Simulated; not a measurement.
Mo2(O2CH)4 (C4H4Mo2O8). Charge 0, multiplicity 3. Geometry PBE-D4/def2-SVP, that of the neutral singlet.

```xyz
18

Mo    0.882    0.024    0.572
Mo   -0.882   -0.025   -0.571
O    -0.191   -0.111    2.364
C    -1.464   -0.176    2.266
H    -2.066   -0.246    3.198
O    -2.074   -0.164    1.143
O     1.058   -2.060    0.523
C     0.150   -2.697   -0.113
H     0.211   -3.807   -0.160
O    -0.826   -2.114   -0.698
O     2.074    0.163   -1.142
C     1.463    0.177   -2.265
H     2.066    0.252   -3.198
O     0.190    0.110   -2.363
O     0.826    2.112    0.698
C    -0.149    2.696    0.113
H    -0.210    3.806    0.158
O    -1.058    2.059   -0.523
```

In the def2 sets Mo takes a core potential; there is no spin–orbit coupling. At PBE0-D4/def2-SVP a singlet of charge 0 lies 1.09 eV below the triplet at the same geometry.

**Question.** Estimate the α-spin orbital energies around the gap (eV) with PBE-D4/def2-SVP, r2SCAN-D4/def2-SVP, PBE0-D4/def2-SVP.

**Answer.** 
```json
{"orbital": "HOMO−5", "PBE-D4/def2-SVP": "-7.45", "r2SCAN-D4/def2-SVP": "-7.83", "PBE0-D4/def2-SVP": "-8.95"}
{"orbital": "HOMO−4", "PBE-D4/def2-SVP": "-6.07", "r2SCAN-D4/def2-SVP": "-6.27", "PBE0-D4/def2-SVP": "-7.16"}
{"orbital": "HOMO−3", "PBE-D4/def2-SVP": "-6.06", "r2SCAN-D4/def2-SVP": "-6.26", "PBE0-D4/def2-SVP": "-7.15"}
{"orbital": "HOMO−2", "PBE-D4/def2-SVP": "-6.06", "r2SCAN-D4/def2-SVP": "-6.26", "PBE0-D4/def2-SVP": "-7.15"}
{"orbital": "HOMO−1", "PBE-D4/def2-SVP": "-5.21", "r2SCAN-D4/def2-SVP": "-5.49", "PBE0-D4/def2-SVP": "-6.57"}
{"orbital": "HOMO", "PBE-D4/def2-SVP": "-2.85", "r2SCAN-D4/def2-SVP": "-3.15", "PBE0-D4/def2-SVP": "-4.32"}
{"orbital": "LUMO", "PBE-D4/def2-SVP": "-1.77", "r2SCAN-D4/def2-SVP": "-1.61", "PBE0-D4/def2-SVP": "-0.65"}
{"orbital": "LUMO+1", "PBE-D4/def2-SVP": "-1.77", "r2SCAN-D4/def2-SVP": "-1.61", "PBE0-D4/def2-SVP": "-0.65"}
{"orbital": "LUMO+2", "PBE-D4/def2-SVP": "-1.48", "r2SCAN-D4/def2-SVP": "-1.41", "PBE0-D4/def2-SVP": "-0.62"}
{"orbital": "LUMO+3", "PBE-D4/def2-SVP": "-1.48", "r2SCAN-D4/def2-SVP": "-1.41", "PBE0-D4/def2-SVP": "-0.62"}
{"orbital": "LUMO+4", "PBE-D4/def2-SVP": "-1.44", "r2SCAN-D4/def2-SVP": "-1.28", "PBE0-D4/def2-SVP": "-0.45"}
{"orbital": "LUMO+5", "PBE-D4/def2-SVP": "-1.11", "r2SCAN-D4/def2-SVP": "-1.01", "PBE0-D4/def2-SVP": "-0.26"}
{"orbital": "β HOMO", "PBE-D4/def2-SVP": "-5.76", "r2SCAN-D4/def2-SVP": "-5.87", "PBE0-D4/def2-SVP": "-6.78"}
{"orbital": "β LUMO", "PBE-D4/def2-SVP": "-4.08", "r2SCAN-D4/def2-SVP": "-3.75", "PBE0-D4/def2-SVP": "-2.87"}
```

Wall time of the runs with 18 atoms in the input: PBE-D4/def2-SVP single point, 17 s; PBE0-D4/def2-SVP single point, 29 s; r2SCAN-D4/def2-SVP single point, 36 s. They ran on 4 threads of Arm Neoverse V1. Launch command: `dft run in.yaml --threads 4 --pin off --events-out ev --progress --plain --max-ram 6963MiB`. Each time covers all that its run computed. The hosts were shared, and the program was a development build.
